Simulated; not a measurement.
Fr V, configuration [Hg] 6p3.

Calculated with a radial shooting solver on a logarithmic mesh with Libxc functionals: scalar-relativistic Kohn-Sham, SCAN, spin-polarised, spherical densities, finite nucleus; open shells are filled with parallel spins first (spin-orbit coupling, left out, can overturn this in heavy ions); meta-GGA in the generalised Kohn-Sham scheme; Fermi nuclear charge, rms radius 5.6951 fm.

Energy parts (eV):
| part | energy |
|---|---|
| total | -659836.25 |
| kinetic | 759077.03 |
| electron-nucleus | -1653515.48 |
| Hartree | 246253.95 |
| exchange-correlation | -11651.75 |

Orbitals (lengths in bohr, moments of r in powers of bohr; r(max) is where P^2 peaks):
| orbital | occ. | eigenvalue (eV) | <r^2> | r(max) | <r> | <1/r> |
|---|---|---|---|---|---|---|
| 1s up | 1 | -101465.1 | 0.0003057 | 0.008953 | 0.01480 | 111.3 |
| 1s down | 1 | -101465.0 | 0.0003057 | 0.008953 | 0.01480 | 111.3 |
| 2s up | 1 | -18629.35 | 0.004596 | 0.05249 | 0.06219 | 26.23 |
| 2s down | 1 | -18629.29 | 0.004596 | 0.05249 | 0.06219 | 26.23 |
| 2p up | 3 | -15755.58 | 0.004005 | 0.04426 | 0.05718 | 22.51 |
| 2p down | 3 | -15755.49 | 0.004005 | 0.04426 | 0.05718 | 22.51 |
| 3s up | 1 | -4641.005 | 0.02944 | 0.1481 | 0.1603 | 9.710 |
| 3s down | 1 | -4640.932 | 0.02944 | 0.1481 | 0.1603 | 9.710 |
| 3p up | 3 | -3827.146 | 0.03100 | 0.1495 | 0.1634 | 8.645 |
| 3p down | 3 | -3827.060 | 0.03100 | 0.1495 | 0.1634 | 8.644 |
| 3d up | 5 | -3056.623 | 0.02578 | 0.1223 | 0.1485 | 8.060 |
| 3d down | 5 | -3056.527 | 0.02578 | 0.1223 | 0.1485 | 8.060 |
| 4s up | 1 | -1161.353 | 0.1381 | 0.3316 | 0.3500 | 4.206 |
| 4s down | 1 | -1161.256 | 0.1381 | 0.3316 | 0.3500 | 4.206 |
| 4p up | 3 | -893.8285 | 0.1593 | 0.3516 | 0.3746 | 3.751 |
| 4p down | 3 | -893.7437 | 0.1593 | 0.3516 | 0.3746 | 3.751 |
| 4d up | 5 | -602.3982 | 0.1763 | 0.3560 | 0.3912 | 3.382 |
| 4d down | 5 | -602.2737 | 0.1763 | 0.3560 | 0.3912 | 3.382 |
| 4f up | 7 | -287.2874 | 0.1863 | 0.3146 | 0.3972 | 3.018 |
| 4f down | 7 | -287.1074 | 0.1863 | 0.3146 | 0.3971 | 3.019 |
| 5s up | 1 | -265.5924 | 0.6295 | 0.7043 | 0.7505 | 1.835 |
| 5s down | 1 | -265.5561 | 0.6316 | 0.7044 | 0.7518 | 1.831 |
| 5p down | 3 | -186.7491 | 0.8042 | 0.7835 | 0.8465 | 1.587 |
| 5p up | 3 | -186.6540 | 0.8048 | 0.7821 | 0.8464 | 1.589 |
| 5d up | 5 | -98.7811 | 1.210 | 0.9022 | 1.030 | 1.277 |
| 5d down | 5 | -98.4116 | 1.187 | 0.9027 | 1.021 | 1.286 |
| 6s up | 1 | -67.9784 | 3.210 | 1.564 | 1.699 | 0.7625 |
| 6s down | 1 | -64.6212 | 3.109 | 1.543 | 1.672 | 0.7799 |
| 6p up | 3 | -49.1855 | 4.435 | 1.828 | 1.997 | 0.6396 |

The highest occupied level is 6p up at -49.185 eV. The electron density at the nucleus is 4.457e+06 e/bohr^3 (large components only). For comparison, the ionisation energy in NIST's Atomic Spectra Database is 50 eV (theoretical). In exact Kohn-Sham theory the highest level is minus the ionisation energy, but local and semilocal functionals leave it too shallow, through self-interaction and a potential that decays too fast; potentials with the right tail come closer. Spin moment in Bohr magnetons: 3. The spin density at the nucleus is -24.84 e/bohr^3 (1s -1.48, 2s 0.61, 3s 3.11, 4s 4.87, 5s 18.02, 6s -49.97).

Empty levels of this run are not shown, since the potential may be unsettled where no density lies.

The run behind this took 0.47 s of wall time on one thread (processor not recorded).
